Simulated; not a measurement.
Species: Sn3+. Configuration: [Kr] 4d10 4f1 (not the ground configuration).

Calculated with a radial shooting solver on a logarithmic mesh with Libxc functionals: scalar-relativistic Kohn-Sham, exchange-only B88, spin-unpolarised, spherical densities, finite nucleus; Fermi nuclear charge, rms radius 4.6519 fm.

Energy parts (hartree):
part                    energy
total              -6172.36455
kinetic             6446.56744
electron-nucleus  -14871.42011
Hartree             2414.47253
exchange            -161.98440

Orbitals (lengths in bohr, moments of r in powers of bohr; <r^-3> diverges for s and p1/2; r(90%) holds 90 % of the orbital's charge):
orbital,occ.,eigenvalue (hartree),<r^2>,r(90%),<r^-3>
1s,2,-1067.598,0.001143,0.0522,-
2s,2,-162.2059,0.01857,0.194,-
2p,6,-145.7579,0.01466,0.178,4698
3s,2,-32.27102,0.1317,0.499,-
3p,6,-26.89574,0.1324,0.507,869.8
3d,10,-18.61477,0.1175,0.496,119.7
4s,2,-6.12147,0.7565,1.18,-
4p,6,-4.49480,0.8920,1.30,157.5
4d,10,-2.13501,1.363,1.66,14.99
4f,1,-0.42460,17.08,5.90,0.1118

The highest occupied level is 4f at -11.554 eV. The electron density at the nucleus is 1.966e+05 e/bohr^3 (large components only).

The calculation behind this took 0.08 s (wall time) on one thread (processor not recorded).
